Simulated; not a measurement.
C₂H₃Cl₂Si, SMILES `[CH]=C[SiH](Cl)Cl` radical. The species carries charge 0 and has multiplicity 2.

```xyz
8

C     0.925    1.174    0.929
C    -0.020    0.817    0.108
Si   -0.216   -0.971   -0.323
Cl   -0.016   -1.216   -2.345
Cl   -2.086   -1.605    0.212
H     1.333    2.061    1.394
H    -0.704    1.550   -0.335
H     0.785   -1.809    0.360
```

Problem. What are the harmonic wavenumbers in cm⁻¹ at PBE0-D4/def2-TZVP (finite differences of forces, unscaled)? (Estimate.)

Solution. The program gave: 65, 173, 176, 181, 304, 518, 549, 609, 688, 786, 797, 853, 856, 1145, 1651, 2287, 3050, 3249.

Problem. Is this a minimum?

Solution. Yes, all 18 modes are real.

Problem. Give the ideal-gas thermochemistry at 298.15 K and 1 bar (rigid rotor, harmonic oscillator; point group Cs, symmetry number 1).

Solution. Zero-point energy 107.3 kJ/mol; H(298) − E = 127.7 kJ/mol; entropy 358.3 J/(mol·K), of which translation 169.2, rotation 118.4, vibration 65.0, electronic 5.8; G(298) − E = 20.9 kJ/mol. Modes under 100 cm⁻¹ are hindered rotations or soft bends, so the harmonic entropy is rough.

Problem. And at 400, 500, 600, 800 and 1000 K?

Solution. 
```json
{"T (K)": "400", "H − E (kJ/mol)": "138.8", "S (J/mol/K)": "390.3", "G − E (kJ/mol)": "-17.3"}
{"T (K)": "500", "H − E (kJ/mol)": "151.0", "S (J/mol/K)": "417.5", "G − E (kJ/mol)": "-57.7"}
{"T (K)": "600", "H − E (kJ/mol)": "164.2", "S (J/mol/K)": "441.4", "G − E (kJ/mol)": "-100.7"}
{"T (K)": "800", "H − E (kJ/mol)": "192.5", "S (J/mol/K)": "482.1", "G − E (kJ/mol)": "-193.2"}
{"T (K)": "1000", "H − E (kJ/mol)": "222.7", "S (J/mol/K)": "515.7", "G − E (kJ/mol)": "-293.1"}
```

Problem. Rotational constants (cm⁻¹)?

Solution. 0.08045, 0.07246, 0.0409.

Wall times of runs on this molecule (8 atoms): PBE0-D4/def2-TZVP relaxation, 38 s; PBE0-D4/def2-TZVP vibrational analysis, 2.3 min. They ran on 4 threads of Arm Neoverse V2. The hosts were shared with other jobs. The program was a development build.
